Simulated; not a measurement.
Values are calculated unless marked as measured or tabulated.
Bh2+, 105 electrons, occupied as [Rn] 5f14 6d4 7d1 (not the ground configuration).

Code: a radial shooting solver on a logarithmic mesh with Libxc functionals. Model: scalar-relativistic Kohn-Sham, PBE, spin-polarised, spherical densities, point nucleus; open shells are filled with parallel spins first (spin-orbit coupling, left out, can overturn this in heavy ions).

Energy parts (hartree):
| part | energy |
|---|---|
| total | -41567.6512 |
| kinetic | 53653.9387 |
| electron-nucleus | -109515.7711 |
| Hartree | 14919.9885 |
| exchange-correlation | -625.8074 |

Orbitals (lengths in bohr, moments of r in powers of bohr; r(max) is where P^2 peaks):
| orbital | occ. | eigenvalue (hartree) | <1/r> | r(max) | <r^2> | <r> |
|---|---|---|---|---|---|---|
| 1s up | 1 | -6277.446 | 169.8 | 0.005884 | 0.0001632 | 0.01062 |
| 1s down | 1 | -6277.446 | 169.8 | 0.005884 | 0.0001632 | 0.01062 |
| 2s up | 1 | -1250.522 | 39.96 | 0.03729 | 0.002391 | 0.04463 |
| 2s down | 1 | -1250.518 | 39.96 | 0.03729 | 0.002391 | 0.04463 |
| 2p up | 3 | -963.8850 | 29.46 | 0.03390 | 0.002397 | 0.04412 |
| 2p down | 3 | -963.8813 | 29.46 | 0.03390 | 0.002397 | 0.04412 |
| 3s up | 1 | -331.0674 | 14.35 | 0.1073 | 0.01549 | 0.1161 |
| 3s down | 1 | -331.0662 | 14.35 | 0.1073 | 0.01549 | 0.1161 |
| 3p up | 3 | -254.1746 | 11.50 | 0.1147 | 0.01808 | 0.1247 |
| 3p down | 3 | -254.1734 | 11.50 | 0.1147 | 0.01808 | 0.1247 |
| 3d up | 5 | -203.9549 | 10.43 | 0.09468 | 0.01533 | 0.1146 |
| 3d down | 5 | -203.9522 | 10.43 | 0.09468 | 0.01533 | 0.1146 |
| 4s up | 1 | -92.47783 | 6.273 | 0.2379 | 0.06955 | 0.2482 |
| 4s down | 1 | -92.47461 | 6.272 | 0.2379 | 0.06955 | 0.2482 |
| 4p up | 3 | -67.60393 | 5.191 | 0.2632 | 0.08631 | 0.2758 |
| 4p down | 3 | -67.60110 | 5.191 | 0.2632 | 0.08631 | 0.2758 |
| 4d up | 5 | -48.46843 | 4.661 | 0.2657 | 0.09308 | 0.2847 |
| 4d down | 5 | -48.46499 | 4.661 | 0.2658 | 0.09308 | 0.2847 |
| 4f up | 7 | -30.02235 | 4.313 | 0.2251 | 0.08548 | 0.2720 |
| 4f down | 7 | -30.01912 | 4.313 | 0.2251 | 0.08548 | 0.2720 |
| 5s up | 1 | -23.31884 | 2.942 | 0.4777 | 0.2741 | 0.4952 |
| 5s down | 1 | -23.31086 | 2.942 | 0.4777 | 0.2742 | 0.4952 |
| 5p up | 3 | -15.18681 | 2.433 | 0.5431 | 0.3641 | 0.5697 |
| 5p down | 3 | -15.18014 | 2.432 | 0.5431 | 0.3642 | 0.5697 |
| 5d up | 5 | -8.39304 | 2.063 | 0.6002 | 0.4778 | 0.6492 |
| 5d down | 5 | -8.38666 | 2.063 | 0.6003 | 0.4772 | 0.6489 |
| 5f up | 7 | -2.17362 | 1.572 | 0.6861 | 0.8175 | 0.8321 |
| 5f down | 7 | -2.15481 | 1.582 | 0.6855 | 0.8014 | 0.8252 |
| 6s up | 1 | -4.46642 | 1.284 | 0.9731 | 1.231 | 1.051 |
| 6s down | 1 | -4.42744 | 1.294 | 0.9703 | 1.215 | 1.044 |
| 6p up | 3 | -2.46875 | 0.9801 | 1.191 | 1.970 | 1.326 |
| 6p down | 3 | -2.39026 | 0.9930 | 1.182 | 1.932 | 1.313 |
| 6d up | 4 | -0.96601 | 0.6631 | 1.607 | 4.149 | 1.908 |
| 6d down | 0 | -0.85647 | 0.6659 | 1.590 | 4.160 | 1.908 |
| 7d up | 1 | -0.32325 | 0.2436 | 4.779 | 29.12 | 5.118 |

The highest occupied level is 7d up at -8.796 eV. The configuration is held as typed, so some empty levels lie below it. The density falls to 0.001 e/bohr^3 at r = 4.82 bohr. Summed over all electrons, <r^2> = 81.81 bohr^2, which gives a Langevin (diamagnetic) susceptibility term of -64.8 x 10^-6 cm^3/mol. Spin moment in Bohr magnetons: 5.

Cost: the run behind this needed 0.55 s of wall time on one thread (processor not recorded).
